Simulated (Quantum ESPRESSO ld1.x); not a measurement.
Fr2+, configuration [Xe] 4f14 5d9.5 6s2 6p5 7s0.5 (fractional occupations, a model configuration). Method: Dirac Kohn-Sham, PBE, spin-unpolarised, spherical densities, point nucleus; open shells fill j = l - 1/2 first; computed with ld1.x of Quantum ESPRESSO 7.5.

Normalised radial functions P(r) = r R(r) (large component), r in bohr:

```
   r/bohr * 6p1/2, o 6p3/2 (the largest magnitude, 0.836, reaches the edge; | marks zero, & curves that meet)
 0.001754                             &
 0.002042                             &
 0.002396                             o*
 0.002812                             o*
   0.0033                             o*
 0.003872                             o*
 0.004544                             o*
  0.00529                             |&
 0.006208                             |o*
 0.007285                             |o*
 0.008549                             |o*
  0.01003                             | o*
  0.01168                             | o*
  0.01371                             | o*
  0.01608                             |  o*
  0.01888                             |  o*
  0.02215                             |   o*
  0.02579                             |   o*
  0.03026                             |   o*
  0.03551                             |   &
  0.04167                             |  *o
   0.0489                             | *o
  0.05693                             * o
  0.06681                           * o
   0.0784                         * o |
  0.09201                       * o   |
    0.108                      *o     |
   0.1267                       &     |
   0.1475                        o *  |
   0.1731                           o |*
   0.2031                             | o  *
   0.2384                             |     o *
   0.2797                             |        &
   0.3257                             |      *o
   0.3822                             | *  o
   0.4485                        *   o|
   0.5263                  *   o      |
   0.6176               * o           |
    0.719                &            |
   0.8437                   o   *     |
   0.9901                           o |   *
    1.162                             |      o      *
    1.364                             |                o     *
    1.587                             |                      o   *
    1.863                             |                         o*
    2.186                             |                       *o
    2.565                             |                 *  o
     3.01                             |           *  o
    3.533                             |      *  o
    4.113                             |   * o
    4.826                             |* o
    5.664                             |&
    6.647                             &
      7.8                             &
     9.08                             &
    10.66                             &
     12.5                             &
```

6p1/2: eigenvalue -32.913 eV, 4 radial nodes at r = 0.0574, 0.169, 0.398, 0.932 bohr, <r> = 1.94 bohr, 90 % of the charge inside 2.79 bohr. 6p3/2: eigenvalue -27.519 eV, 4 radial nodes at r = 0.0667, 0.188, 0.439, 1.03 bohr, <r> = 2.17 bohr, 90 % of the charge inside 3.12 bohr.

The run behind this needed 1.1 s (wall time) on one thread (processor not recorded).
